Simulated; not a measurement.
C2H6GeO2 can be A, `CC(=O)[O][GeH3]`, or B, `C[C@@H]1[O][Ge@@H]1[OH]`.

Calculated with an electronic-structure code (gas phase, PBE0-D4/def2-TZVP geometries, no zero-point term in ΔE). CCSD(T)/CBS adds triple-zeta CCSD(T) − MP2 to the extrapolated MP2 energy (def2 sets, frozen cores). DFT in def2-TZVPP. B3LYP here is the variant with VWN-RPA as its local correlation; programs differ in this. For Ge outer-core shells are correlated without core-valence functions, which leaves a few kJ/mol of doubt a bond. Scalar relativity is left out up to krypton. One conformer a species, not always the lowest.

Question: Which isomer does CCSD(T)/CBS put lower? Give the gap. (An estimate is asked.)

Answer: Computed: A, by 100.1 kJ/mol.

Question: Give E(B) − E(A) in kJ/mol with B3LYP-D4, PBE-D4, ωB97M-V, CCSD(T)/def2-TZVPP, B2PLYP, HF/def2-TZVPP, CCSD/def2-TZVPP. (An estimate is asked.)

Answer: the program gave: B3LYP-D4 124.4, PBE-D4 107.5, ωB97M-V 119.7, CCSD(T)/def2-TZVPP 111.9, B2PLYP 118.1, HF/def2-TZVPP 167.5, CCSD/def2-TZVPP 116.7. None reverses the order clearly.

Largest T1 diagnostic: 0.014.

From PBE to PBE0 (25 % exact exchange), in def2-TZVPP and without D4, E(B) − E(A) moves by +6.3 kJ/mol. In def2-TZVPP, CCSD(T) changes the Hartree–Fock value by −55.6 kJ/mol (the triples alone add −4.9 kJ/mol) and MP2 changes it by −67.3 kJ/mol.

Wall times of runs on species here (11 atoms): PBE-D4/def2-TZVPP single point (2 runs), 2.5 to 2.8 s each; B3LYP-D4/def2-TZVPP single point (2 runs), 4.8 to 5.5 s each; PBE0-D4/def2-TZVP relaxation (2 runs), 36 to 81 s each; CCSD(T)/def2-TZVPP single point (2 runs), 4.5 to 5 min each. They ran on 4 threads of Arm Neoverse V1 or Arm Neoverse V2. The hosts were shared, so the times are rough. The program was a development build.
